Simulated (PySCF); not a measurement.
## Run times: radium in even-tempered 18s14p9d4f3g

Measured wall times of calculations with PySCF 2.14 in an uncontracted even-tempered set (18 s from 4.7 bohr⁻², ratio 2.5; 14 p from 6.1 bohr⁻², ratio 2.5; 9 d from 6.1 bohr⁻², ratio 2.5; 4 f from 31 bohr⁻², ratio 2.7; 3 g from 47 bohr⁻², ratio 2.7), with scalar relativity by spin-free X2C-1e, run from one Python driver. Hardware: 2 threads of Neoverse-V1 on a shared host, 2.6 GiB allowed. The two-electron integrals over 160 functions were computed once and kept in memory (1.3 CPU seconds with the set-up); the times below exclude them. Kohn-Sham runs start from converged Hartree-Fock orbitals.

Launch command (the driver calls PySCF for each step listed in the task file):

```bash
OMP_NUM_THREADS=2 python atomrun2.py TASK.json OUT
```

```json
{"species": "Ra⁴²⁺ [Kr] 4d10", "step": "UHF with spin-orbit constants", "iterations": "1", "wall time (s)": "10"}
{"species": "Ra⁴²⁺ [Kr] 4d10", "step": "LDA", "iterations": "5", "wall time (s)": "1.6"}
{"species": "Ra⁴²⁺ [Kr] 4d10", "step": "PBE", "iterations": "5", "wall time (s)": "2.2"}
{"species": "Ra⁴²⁺ [Kr] 4d10", "step": "PBE0", "iterations": "5", "wall time (s)": "4.5"}
{"species": "Ra⁴²⁺ [Kr] 4d10", "step": "MP2 (18 electrons)", "iterations": "", "wall time (s)": "2.9"}
{"species": "Ra⁴³⁺ [Kr] 4d9", "step": "UHF with spin-orbit constants", "iterations": "4", "wall time (s)": "11"}
{"species": "Ra⁴³⁺ [Kr] 4d9", "step": "LDA", "iterations": "5", "wall time (s)": "1.6"}
{"species": "Ra⁴³⁺ [Kr] 4d9", "step": "PBE", "iterations": "5", "wall time (s)": "2.2"}
{"species": "Ra⁴³⁺ [Kr] 4d9", "step": "PBE0", "iterations": "5", "wall time (s)": "4.5"}
{"species": "Ra⁴³⁺ [Kr] 4d9", "step": "r2SCAN", "iterations": "4", "wall time (s)": "4.5"}
{"species": "Ra⁴³⁺ [Kr] 4d9", "step": "MP2 (17 electrons)", "iterations": "", "wall time (s)": "2.8"}
```

Q: Roughly how long does r2SCAN take for Ra⁴²⁺ [Kr] 4d10 here?

A: About 4.5 s.

Peak memory of the process: 1.1 GiB. Times on a shared host vary from run to run.
